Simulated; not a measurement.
**Reading a saddle point**

A first-order saddle point of C3H13NSi, closed shell, PBE0-D4/def2-TZVP, with one imaginary mode of 1133i cm⁻¹:

Si1  (-1.387, 0.139, 0.275)
C2  (-0.005, -0.880, 1.954)
H3  (-1.681, 1.076, 1.386)
H4  (-2.006, 0.878, -0.901)
H5  (-2.091, -1.163, 0.214)
H6  (0.481, -0.432, 0.546)
N7  (0.321, 0.118, -0.482)
C8  (0.952, 1.429, -0.556)
C9  (0.447, -0.674, -1.697)
H10  (-0.931, -1.223, 2.425)
H11  (0.452, -0.154, 2.638)
H12  (0.653, -1.761, 1.921)
H13  (1.992, 1.329, -0.878)
H14  (0.935, 1.891, 0.433)
H15  (0.424, 2.080, -1.259)
H16  (-0.133, -0.235, -2.513)
H17  (0.078, -1.684, -1.509)
H18  (1.496, -0.734, -2.000)
(Å)

Program: an electronic-structure code. Basis: def2-TZVPP and def2-QZVPP. Cores are frozen in the correlated methods. Extrapolation: Hartree–Fock as exp(−7.88 √X), correlation as X^−2.97.

(1) Which contacts change along the imaginary mode, and what lies on either side? (A judgement: the text doesn't fix the answer.)

(2) Which side is lower, and how far does the saddle lie above each? (Judge from chemistry; the value comes from the calculation.)

T1 diagnostic: at most 0.011.

Answers

(1) The calculation gives: The step is CH₆Si ([CH3][SiH3]) + C₂H₇N (CNC) → C₂H₉NSi (CN(C)[SiH3]) + CH₄, with the molecules in contact on both sides. Shortening one way: Si1–N7, C2–H6; lengthening the same way: Si1–C2, H6–N7.
```tsv
pair	one side (Å)	saddle (Å)	other side (Å)
Si1–N7	3.12	1.87	1.72
C2–H6	3.65	1.56	1.09
Si1–C2	1.87	2.40	4.60
H6–N7	1.01	1.18	2.62
```

(2) Computed: The side with Si1–N7, C2–H6 short is lower by 10.14 kcal/mol; the saddle lies 58.56 kcal/mol above it and 48.41 kcal/mol above the other (CCSD(T) at an estimated basis limit (MP2 extrapolated from triple and quadruple zeta, plus CCSD(T) − MP2 in triple zeta); electronic energies).

Labels in which every atom is bracketed show which atoms are joined, not bond orders.

For scale, one of the runs: CCSD(T)/def2-TZVPP, 348 basis functions, launched by `dft run in.yaml --threads 4 --pin off --events-out ev --progress --plain --max-ram 46080MiB --backend cuda --devices 0, --max-vram 37GiB`. Hardware: 4 CPU threads of an AMD EPYC 7R13 and a share of one NVIDIA H100, shared host. Wall time 4.6 s; peak host memory 0.9 GiB.
